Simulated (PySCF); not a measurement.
The PySCF input:
```python
from pyscf import gto, scf, dft, solvent

mol = gto.M(
    atom='''
B    -0.67586286   -0.03076121    0.71151690
H    -1.67176280   -0.30460865    1.27091453
C     0.11832027    1.24822788    1.16417121
H     1.02112907    1.45136080    0.59475358
H     0.40572914    1.15678596    2.21164975
H    -0.51829722    2.13141427    1.11488213
C    -0.19048821   -0.94817395   -0.43979581
C     0.55902814   -0.55688161   -1.46903807
H    -0.52039925   -1.98338218   -0.44354427
H     0.83822202   -1.21777294   -2.27633723
H     0.90353203    0.46097483   -1.56192707
''',
    basis='6-31g*',
    verbose=3,
)

mf = dft.RKS(mol)
mf.xc = 'pbe'
mf = mf.PCM()
mf.with_solvent.method = 'IEF-PCM'
mf.with_solvent.eps = 4.7113
mf.with_solvent.lebedev_order = 11
mf.kernel()
```

Q: Predict the total energy from PySCF with PBE/6-31G*, IEF-PCM(chloroform).

A: -143.1233 Eh

Q: What dipole moment does PBE/6-31G*, IEF-PCM(chloroform) give?

A: 0.97 D

Q: Roughly what does it cost on one core?

A: around 11 core-seconds (rough).
